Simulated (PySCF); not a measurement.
Structure revision by computed shifts

A compound C4H9FO3Si gives the data below (simulated from a calculation) and was assigned the structure `COC(=O)O[SiH2][C@@H](C)F`.

13C{1H} NMR (computed): δ 177.6 (C), 72.3 (CH2), 61.6 (CH3), 38.9 (CH2).

1H NMR (600 MHz, computed): δ 5.25 (m, 2H), 3.59 (t, 2H), 3.58 (s, 3H), 2.84 (t, 2H).

PySCF 2.14 calculation with shieldings: GIAO PBE0/pcSseg-1 and coordinates at the GFN2-xTB level; fast rotation and ring inversion assumed for equivalent nuclei, one conformer, relativity neglected, isolated molecule.

Chemical shifts δ = σref − σ; 1H (σref 31.72), 13C (σref 186.93) vs TMS, all at this level.

(1) Compare with the shifts computed for the proposed structure, pairing carbons in order of shift.

(2) Which isomer fits?

Results:

(1) Structure with atom numbers: `[CH3:1][O:2][C:3](=[O:4])[O:5][SiH2:6][C@@H:7]([CH3:8])[F:9]`. Each H is labelled by its parent atom.

| atom | computed for proposal | given list | difference |
| --- | --- | --- | --- |
| C3 | 160.6 | 177.6 | -17.0 |
| C7 | 86.2 | 72.3 | +13.9 |
| C1 | 55.8 | 61.6 | -5.8 |
| C8 | 20.9 | 38.9 | -18.0 |

The rms difference is 14.5 ppm and the largest -18.0 ppm at C8 (methyl carbon). The carbon types in order of shift don't match either: C, CH, CH3, CH3 for the proposal against C, CH2, CH3, CH2 in the data. The proposal doesn't fit.

(2) `C(OC)CC(=O)O[SiH2]F`.

- Carbon types of the structure: 1 × C, 2 × CH2, 1 × CH3, leaving 2 H on heteroatoms.
- δC 177.6: carbonyl carbon.
- δC 72.3: sp3 CH2 bonded to O; deshielded by the electronegative neighbour.
- δC 61.6: methyl carbon bonded to O; pulled downfield by the heteroatom.
- δH 3.59: hydrogen on an sp3 CH2 bonded to O; its carbon carries O, which withdraws density.

Other isomers checked: C[C@@H](O[SiH3])[C@H](F)C(=O)O (rms 16.5 ppm).

This is the structure that produced the data.

Splittings by 19F in the carbon and heteronuclear signals aren't shown, as no couplings were computed. Shifts are as computed. Against solution values, carbons near 30 ppm lie about +3 ppm off and those near 130 ppm about +5 ppm. Of 1309 compounds with measured shifts, 239 miss one by over three times the rms of a fit or turn the order of signals round; such compounds aren't used in these exercises. No couplings were computed; multiplicities are counted from neighbouring protons, with m where these are inequivalent, close in shift, in a saturated or five-membered ring or joined by F or P, and br s for small geminal =CH2 splittings.

Cost: 3 timed runs behind this (PBE0/pcSseg-1 NMR shielding; inputs of 18 atoms) took 44 to 81 s of wall time each, on one thread of Arm Neoverse N1 or Arm Neoverse V1. The hosts were shared with other jobs.
